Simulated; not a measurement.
Reactions of CH$_{2}$BFO (`FB1CO1`).

Computed with an electronic-structure code on PBE0-D4/def2-TZVP structures; ΔE is electronic, products minus reactants. CCSD(T)/CBS is the MP2 limit (def2-TZVPP, def2-QZVPP) plus CCSD(T) − MP2 in def2-TZVPP, frozen cores. This one scheme is used for every species. Functionals use def2-TZVPP. For Ge outer-core shells are correlated without core-valence functions, which leaves a few kJ/mol of doubt a bond. Scalar relativity is left out up to krypton. Each species was taken in one conformer, which may not be the lowest.

```tsv
reaction	CCSD(T)/CBS(def2) (kJ/mol)
`FB1CO1` + NH₃ → `NB1CO1` + H–F	16
`FB1CO1` + `Cl[SiH]1[SiH2][GeH2]1` → `ClB1CO1` + `F[SiH]1[SiH2][GeH2]1`	18
`FB1CO1` + HCl → `ClB1CO1` + H–F	?
`FB1CO1` + H₂S → `SB1CO1` + H–F	49
`FB1CO1` + SiH₄ → `[SiH3]B1CO1` + H–F	120
`FB1CO1` + H₂O → `OB1CO1` + H–F	?
`FB1CO1` + `C[SiH2][SiH](F)F` → `B1CO1` + `C[SiH2][Si](F)(F)F`	?
`FB1CO1` → `O=CBF`	78
`FB1CO1` → `FC1BO1`	182
`FB1CO1` + H₂ → `B1CO1` + H–F	94
```

(1) Fill in the missing values. (An estimate is asked.)

Largest T1 diagnostic: 0.016, for `[SiH3]B1CO1`.

Answers

(1) The calculation gave: `FB1CO1` + HCl → `ClB1CO1` + H–F: +38.8 kJ/mol; `FB1CO1` + H₂O → `OB1CO1` + H–F: +7.1 kJ/mol; `FB1CO1` + `C[SiH2][SiH](F)F` → `B1CO1` + `C[SiH2][Si](F)(F)F`: -48.1 kJ/mol.

Wall times of runs on species here (2 to 11 atoms): PBE0-D4/def2-TZVPP single point (20 runs), 0.05 to 7 s each; PBE0-D4/def2-TZVP vibrational analysis (20 runs), 0.15 s to 4.8 min each. They ran on 2 to 4 threads of various AMD EPYC, Arm Neoverse and Intel Xeon processors (where recorded). Some hosts were shared, so the times are rough. The program was a development build.
